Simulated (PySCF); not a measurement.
# How methods differ on the ionisation energy of U⁺

U⁺ [Rn] 5f3 7s2 (high-spin determinant) → U²⁺ [Rn] 5f4 (high-spin determinant), as a difference of total energies. Computed with PySCF 2.14 in ANO-RCC-VTZP (9s8p6d4f2g1h, 120 functions), with scalar relativity by spin-free X2C-1e. Correlated levels: valence and next inner shell: [Kr] 4d10 4f14 frozen. The calculations carry no spin-orbit coupling.

```json
{"method": "UHF", "ionisation energy (eV)": "11.610"}
{"method": "MP2 (valence and next inner shell)", "ionisation energy (eV)": "11.959"}
{"method": "SCS-MP2 (valence and next inner shell)", "ionisation energy (eV)": "12.205"}
{"method": "CCSD (valence and next inner shell)", "ionisation energy (eV)": "11.986"}
{"method": "CCSD(T) (valence and next inner shell)", "ionisation energy (eV)": "12.080"}
```

**Question.** How much does correlation contribute at CCSD(T) (valence and next inner shell)?

**Answer.** 12.080 − (11.610) = 0.470 eV, measured against UHF.

A first-order spin-orbit estimate (lowest level to lowest level, LS coupling) adds 0.074 eV.

Errors of the correlated levels include the incompleteness of this basis and the frozen core.

One determinant can mix LS terms or lose the atom's symmetry, so its energy needn't be that of a pure term.

For comparison: 11.6 ± 0.4 eV (measured; NIST Atomic Spectra Database, ionization energies).
